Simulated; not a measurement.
Reactions of `[F][GeH2][SiH3]`.

Calculated with an electronic-structure code (gas phase, PBE0-D4/def2-TZVP geometries, no zero-point term in ΔE). CCSD(T)/CBS is the MP2 limit (def2-TZVPP, def2-QZVPP) plus CCSD(T) − MP2 in def2-TZVPP, frozen cores. This one scheme is used for every species. Functionals use def2-TZVPP. B3LYP here is the variant with VWN-RPA as its local correlation; programs differ in this. Elements past krypton have def2 core potentials. For Ge, Sn outer-core shells are correlated without core-valence functions, which leaves a few kJ/mol of doubt a bond. Scalar relativity is left out up to krypton. One conformer a species, not always the lowest.

| reaction | CCSD(T)/CBS(def2) (kJ/mol) |
| --- | --- |
| `[F][GeH2][SiH3]` + `C[SiH2][SiH](O)F` → `O[SiH](F)[SiH3]` + `C[SiH2][GeH2][F]` | -2 |
| `[F][GeH2][SiH3]` + `CC([SiH3])(Cl)Cl` → `[SiH3]C([SiH3])(Cl)Cl` + `[CH3][GeH2][F]` | -12 |
| `[F][GeH2][SiH3]` + `NB(O)O[SiH3]` → `NB(O[SiH3])O[SiH3]` + `[F][GeH3]` | ? |
| `[F][GeH2][SiH3]` + `[AlH2]/[CH]=[CH]/[SnH3]` → `[F][GeH]([AlH2])[SiH3]` + `C=[CH][SnH3]` | -22 |
| `[F][GeH2][SiH3]` + `O[SiH2]S[SiH2]Cl` → `O[SiH2][GeH2][F]` + `[SiH3]S[SiH2]Cl` | 21 |
| `[F][GeH2][SiH3]` + `O[SiH](Cl)[GeH3]` → `O[SiH]([SiH3])[GeH3]` + `[F][GeH2][Cl]` | ? |
| `[F][GeH2][SiH3]` + `BC` → `C[BH][GeH2][F]` + SiH₄ | 15 |
| `[F][GeH2][SiH3]` + `C[SiH2][O][GeH3]` → `C[SiH2][GeH2][F]` + `[SiH3][O][GeH3]` | ? |
| `[F][GeH2][SiH3]` + `C#CF` → `FC#[C][GeH2][SiH3]` + H–F | 21 |
| `[F][GeH2][SiH3]` + `N[SiH](O)Cl` → `N[SiH](Cl)O[SiH3]` + `[F][GeH3]` | -89 |

Problem. Fill in the missing values. (An estimate is asked.)

Solution. Computed: `[F][GeH2][SiH3]` + `NB(O)O[SiH3]` → `NB(O[SiH3])O[SiH3]` + `[F][GeH3]`: -74.8 kJ/mol; `[F][GeH2][SiH3]` + `O[SiH](Cl)[GeH3]` → `O[SiH]([SiH3])[GeH3]` + `[F][GeH2][Cl]`: +46.2 kJ/mol; `[F][GeH2][SiH3]` + `C[SiH2][O][GeH3]` → `C[SiH2][GeH2][F]` + `[SiH3][O][GeH3]`: +7.4 kJ/mol.

Largest T1 diagnostic: 0.013, for `C#CF`.

Wall-clock times of runs on species here (2 to 14 atoms): PBE0-D4/def2-TZVPP single point (29 runs), 0.15 to 6.5 s each on 2 to 4 threads, plus one NVIDIA H100 GPU for 2 of the runs; CCSD(T)/def2-TZVPP single point (29 runs), 0.25 s to 6.1 min each on 2 to 4 threads, plus one NVIDIA H100 GPU for 4 of the runs. They ran on various AMD EPYC, Arm Neoverse and Intel Xeon processors (where recorded). Some hosts and some GPUs were shared, so the times are rough. The program was a development build.
